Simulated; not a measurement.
Results of a calculation; reference values are marked as such.
Exchange energies: the exact (Fock) value of the Kohn-Sham orbitals and density-functional approximations, in hartree. Species: Bi3+ [Hg]; Lu3+ [Xe] 4f14; Pd [Kr] 4d10; Hg2+ [Xe] 4f14 5d10; Cd7+ [Kr] 4d5. Code: a radial shooting solver on a logarithmic mesh with Libxc functionals. Model: non-relativistic Kohn-Sham, PBE, spin-polarised, spherical densities, point nucleus. Every spin shell is full or empty, so the densities are truly spherical. Functionals are evaluated on that one density, not self-consistently.

functional,Bi3+,Lu3+,Pd,Hg2+,Cd7+
exact,-365.365,-281.977,-138.957,-344.769,-145.304
LDA,-351.64,-271.19,-132.07,-331.67,-137.92
PW91,-365.48,-282.71,-139.04,-344.93,-145.19
OPTX,-372.41,-287.52,-140.63,-351.34,-146.95
WC,-363.08,-280.71,-137.81,-342.63,-143.91
SOGGA,-358.82,-277.21,-135.79,-338.56,-141.81
EV93,-363.44,-281.26,-138.71,-343.03,-144.90
TPSS,-363.73,-281.45,-138.69,-343.31,-144.85
r2SCAN,-364.66,-281.99,-138.90,-344.18,-145.13
MS2,-362.89,-280.68,-138.26,-342.48,-144.44
MVS,-365.61,-282.59,-139.11,-345.07,-145.36

Time and hardware: 5 timed runs behind this needed 0.27 to 0.41 s of wall time each (median 0.39 s), on one thread (processor not recorded).
